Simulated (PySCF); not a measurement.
## Substituent effects on chemical shifts

Parent skeleton `[F:1][CH:2]=[C:3]([SiH3:4])[CH2:5][SiH3:6]`; one hydrogen on atom 6 is replaced by X. Hydrogens on one atom are averaged.

Theoretical values (PySCF 2.14): σ from GIAO-PBE0/pcSseg-1, geometry: GFN2-xTB. No solvent, single conformer, fast rotation and ring inversion assumed for equivalent nuclei, no relativistic terms.

δ = σ(ref) − σ, references computed at the same level: CFCl3 for 19F; 13C and 29Si and 1H vs TMS.

Parent (X = H): F1 -103.4, C2 164.4, C3 115.3, Si4 -78.4, C5 14.7, Si6 -68.0, H(C2) 7.22, H(Si4) 4.25, H(C5) 1.71 ppm. Effects are Δδ = δ(X) − δ(H), positive for deshielding.

Problem. Give Δδ (ppm) for X = OC2H5, SSiH3, CH2OCH3, CHCl2, CH2SiH3, C2H5, COCH3, CHO, COOH.

Solution. 
```tsv
X	SMILES	F1	C2	C3	Si4	C5	Si6	H(C2)	H(Si4)	H(C5)
OC2H5	CCO[SiH2]C/C([SiH3])=C/F	+1.3	+1.5	-4.6	-0.1	+6.0	+37.4	-0.04	-0.01	-0.11
SSiH3	F/C=C(/[SiH3])C[SiH2]S[SiH3]	+15.9	-4.0	+0.3	+8.0	+1.1	+52.4	-0.51	+0.14	+0.44
CH2OCH3	COC[SiH2]C/C([SiH3])=C\F	+13.4	-4.0	-1.0	+4.3	-3.3	+22.3	-0.56	-0.11	+0.41
CHCl2	F/C=C(/[SiH3])C[SiH2]C(Cl)Cl	+16.7	-3.0	-2.5	+4.5	-6.8	+31.7	-0.53	-0.08	+0.68
CH2SiH3	F/C=C(\[SiH3])C[SiH2]C[SiH3]	-0.4	-0.6	-0.8	-0.4	+4.7	+24.5	-0.08	-0.02	-0.02
C2H5	CC[SiH2]C/C([SiH3])=C/F	-0.5	-0.9	-0.3	-0.6	-0.2	+26.1	-0.01	-0.03	+0.03
COCH3	CC(=O)[SiH2]C/C([SiH3])=C/F	+0.6	-0.4	-2.4	-0.6	+0.2	+8.3	-0.05	-0.04	+0.21
CHO	O=C[SiH2]C/C([SiH3])=C\F	+6.5	-4.8	-2.2	+9.0	-2.8	+14.5	-0.66	+0.22	+0.34
COOH	O=C(O)[SiH2]C/C([SiH3])=C\F	+15.5	-3.0	-2.1	+4.4	-3.9	+4.5	-0.52	-0.08	+0.55
```

Problem. Which position responds most, and to which substituents?

Solution. Si6: from +4.5 ppm with COOH to +52.4 ppm with SSiH3.

Unscaled 19F shifts against computed CFCl3 carry errors that often reach 10 to 50 ppm.

Timing: 10 timed runs behind this (PBE0/pcSseg-1 NMR shielding; inputs of 15 to 22 atoms) took 28 to 70 s of wall time each (median 52 s), on one thread of Arm Neoverse V1 or Intel Xeon at 2.6 GHz. The hosts were shared, so the times are rough.
